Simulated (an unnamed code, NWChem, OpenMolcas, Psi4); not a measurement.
Computed against measured: atomisation enthalpy at 298 K

6 molecules; the atomisation enthalpy at 298 K in kJ/mol, computed less measured. Shapes, held fixed at every level: PBE0-D4/def2-TZVP. Flexible molecules stand in one conformer, not always the lowest. Thermal terms are harmonic and unscaled (PBE0-D4/def2-TZVP); the spin-orbit lowering of the free atoms is taken from their spectra. Programs: unnamed code, NWChem 7.3.0, OpenMolcas 26.06, Psi4 1.11. A level may come from different programs for different species; with the same settings they agree closely. Measured values: Active Thermochemical Tables, CRC Handbook of Chemistry and Physics, NIST-JANAF tables.

Levels: A = HF/3-21G; B = PBE0/cc-pVDZ; C = r2SCAN0-D4/def2-TZVPP; D = CCSD(T)/def2-TZVPP; E = CCSD/def2-TZVPP.

```tsv
molecule	from tabulated heats	A	B	C	D	E
AsF3 (arsenic trifluoride)	1326	-660	-94	-60	-42	-83
BBr2F (dibromofluoroborane)	1388	-495	-12	-14	-46	-81
C2H4Cl2 (1,1-dichloroethane)	2676	-925	-26	-21	-71	-118
C2H6S (dimethyl sulfide)	3056	-980	-52	-24	-77	-116
C3H6 (SMILES C=CC)	3438	-972	-36	-34	-81	-123
C3H8S (2-propanethiol)	4248	-1304	-55	-33	-101	-155
```

Task: Which level does best on this set, which worst, and which err to one side?

Result: 
```json
{"level": "HF/3-21G", "kind": "Hartree–Fock", "mean error": "-889.3", "mean absolute error": "889.3", "worst case": "C3H8S"}
{"level": "PBE0/cc-pVDZ", "kind": "global hybrid", "mean error": "-45.8", "mean absolute error": "45.8", "worst case": "AsF3"}
{"level": "r2SCAN0-D4/def2-TZVPP", "kind": "global hybrid", "mean error": "-31.0", "mean absolute error": "31.0", "worst case": "AsF3"}
{"level": "CCSD(T)/def2-TZVPP", "kind": "coupled cluster or CI", "mean error": "-69.7", "mean absolute error": "69.7", "worst case": "C3H8S"}
{"level": "CCSD/def2-TZVPP", "kind": "coupled cluster or CI", "mean error": "-112.7", "mean absolute error": "112.7", "worst case": "C3H8S"}
```

On this set r2SCAN0-D4/def2-TZVPP has the smallest mean absolute error and HF/3-21G the largest. HF/3-21G is too low in 6 of 6; PBE0/cc-pVDZ is too low in 6 of 6; r2SCAN0-D4/def2-TZVPP is too low in 6 of 6; CCSD(T)/def2-TZVPP is too low in 6 of 6; CCSD/def2-TZVPP is too low in 6 of 6. Heats of the atoms come from ATcT where it has them, that of boron, 570 kJ/mol, from recent work. The levels differ in basis as well as in method. The tabulated values of AsF3, BBr2F are in doubt (older tables, estimates, or at odds with other calculations) and kept here. Over the 4 molecules whose values aren't doubted the mean absolute errors are A 1045.2; B 42.2; C 28.0; D 82.5; E 128.0. For HF/3-21G and CCSD(T)/def2-TZVPP and CCSD/def2-TZVPP the error tends to grow with the atomisation enthalpy. Hartree–Fock lacks correlation and underbinds. Correlated wave functions converge slowly with the basis. CCSD also lacks the triples, which bind further. Relativity is left out for As, Br. Outer-core shells of As, Br are correlated, in sets that cover them unevenly. The set is small.

Cost: wall time on various AMD EPYC, Arm Neoverse and Intel Xeon processors (where recorded). For example: r2SCAN0-D4/def2-TZVPP single point in the unnamed code (6 runs, 4 to 12 atoms), 1.4 to 6 s each on 2 to 4 threads; CCSD(T)/def2-TZVPP single point in the unnamed code (6 runs, 4 to 12 atoms), 6.5 to 77 s each on 2 to 4 threads; PBE0-D4/def2-TZVP vibrational analysis in the unnamed code (6 runs, 4 to 12 atoms), 14 s to 2 min each on 2 to 4 threads. Each time covers all that its run computed. Some hosts were shared, and the unnamed code was a development build.
